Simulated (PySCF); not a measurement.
GaH5O4, neutral, multiplicity 1. Atoms are numbered in the order given.

```xyz
10

Ga     0.1076     0.2029     0.0125
O      0.9463    -0.6329    -1.3638
H      1.9050    -0.6621    -1.2991
O      0.6004    -0.2915     1.6702
H      0.4642     0.3936     2.3315
O     -0.7012     1.7819    -0.1825
H     -0.8262     2.0285    -1.1039
O     -1.2386    -1.4027    -0.1540
H     -1.0877    -1.8273     0.7050
H     -0.6453    -1.8594    -0.7812
```

Geometry optimised at PBE0-D3(BJ)/def2-SVP. The structure was generated by enumeration; whether it is a known compound was not checked. The values are those of a single conformer.

Computed with HF/def2-TZVP (PySCF).

Atomic charges (e):

```tsv
atom	IAO	Mulliken
Ga1	___	1.05
O2	___	-0.78
H3	0.36	0.34
O4	___	-0.75
H5	0.36	0.34
O6	___	-0.72
H7	0.36	0.33
O8	-0.65	-0.61
H9	___	0.40
H10	___	0.41
```

**Question.** What belongs in the gaps? (The exact figures need the calculation; the answer reports its results.)

**Answer.** 
- Ga1, IAO: 1.40
- O2, IAO: -0.89
- O4, IAO: -0.88
- O6, IAO: -0.86
- H9, IAO: 0.40
- H10, IAO: 0.41
